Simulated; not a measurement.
Reactions of `C[SiH](F)CO`.

Gas-phase electronic energies from the program, PBE0-D4/def2-TZVP geometries. CBS: MP2 limit from def2 TZ/QZ plus the TZ coupled-cluster correction, frozen cores. This one scheme is used for every species. Functionals use def2-TZVPP. For Ge outer-core shells are correlated without core-valence functions, which leaves a few kJ/mol of doubt a bond. Scalar relativity is left out up to krypton. Each species was taken in one conformer, which may not be the lowest. Close contacts that the SMILES don't draw, and that count in the energies: Cl···B 2.09 Å in `BC(C)(C)Cl`; Cl···B 2.08 Å in `BC(C)(F)Cl`.

```
                                                                   reaction  B2PLYP (kJ/mol)  ωB97M-V (kJ/mol)  CCSD(T)/CBS(def2) (kJ/mol)
    `C[SiH](F)CO` + `O[SiH](Cl)[GeH3]` → `OC[SiH](O)F` + `C[SiH](Cl)[GeH3]`              -18               -18                         -20
                `C[SiH](F)CO` + `BC(C)(C)Cl` → `C[SiH](C)CO` + `BC(C)(F)Cl`              183               178                         190
`C[SiH](F)CO` + `O[SiH](O)N[SiH2]Cl` → `C[SiH](F)N[SiH](O)O` + `OC[SiH2]Cl`              -11               -11                         -11
               `C[SiH](F)CO` + `N[SiH](O)O` → `C[SiH](F)N[SiH](O)O` + CH₃OH              -93               -93                         -95
```

Largest T1 diagnostic: 0.012, for `BC(C)(F)Cl`.

Wall-clock times of runs on species here (6 to 15 atoms): PBE0-D4/def2-TZVPP single point (12 runs), 1.2 to 4.1 s each on 2 to 4 threads, plus one NVIDIA H100 GPU for 2 of the runs; PBE0-D4/def2-TZVP vibrational analysis (6 runs), 29 s to 2.5 min each on 2 to 4 threads. They ran on various AMD EPYC and Arm Neoverse processors (where recorded). Some hosts and some GPUs were shared, and the program was a development build.
